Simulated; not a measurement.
Ideal-gas functions of CH$_{4}$FISi (`C[SiH](F)I`) at 400 K and 1 bar, from a frequency run at PBE0-D4/def2-TZVP.

Molar mass 190.03 g/mol, point group C1 (symmetry number 1), electronic degeneracy 1, moments of inertia 82.787, 348.748, 405.854 u Å². Harmonic wavenumbers (cm⁻¹, unscaled): 156, 159, 194, 263, 371, 664, 723, 767, 834, 877, 923, 1279, 1438, 1441, 2253, 3052, 3140, 3151.

Use S(trans) = R[1.5 ln M + 2.5 ln T − 1.1517]; rotational temperatures θ = 24.2544 K / I; S(rot) = R[ln(√π/σ · √(T³/θAθBθC)) + 1.5]; for each mode x = 1.438777 ν̃/T, S = R[x/(eˣ − 1) − ln(1 − e⁻ˣ)] and H = RT x/(eˣ − 1); 1 cm⁻¹ = 0.0119627 kJ/mol; R = 8.31446 J/(mol·K).

Problem. By hand: the entropy, in J/(mol·K).

Solution. Translation 180.4. Rotation: θ = 0.293, 0.0695, 0.0598 K, giving 119.9. Vibration, mode by mode: 13.23, 13.07, 11.47, 9.08, 6.51, 2.81, 2.38, 2.10, 1.73, 1.53, 1.34, 0.47, 0.29, 0.29, 0.02, 0.00, 0.00, 0.00, in all 66.3. Electronic 0.0. Sum 366.6 J/(mol·K).

Problem. By hand: H − E and G − E in kJ/mol, counted from the electronic energy.

Solution. Zero-point energy ½ × 21685 × 0.0119627 = 129.7; thermal vibration 14.7; translation, rotation and pV give 4 RT = 13.3. H − E = 157.7 kJ/mol, and G − E = 157.7 − 400 × 366.6/1000 = 11.1 kJ/mol.

Vibration gives 18 % of the entropy. The sum counts one conformer and one mirror image; others add a mixing term.

Wall-clock times of runs on this molecule (8 atoms): PBE0-D4/def2-TZVP relaxation, 19 s; PBE0-D4/def2-TZVP vibrational analysis, 89 s. They ran on 4 threads of Arm Neoverse V1. The hosts were shared with other jobs. The program was a development build.
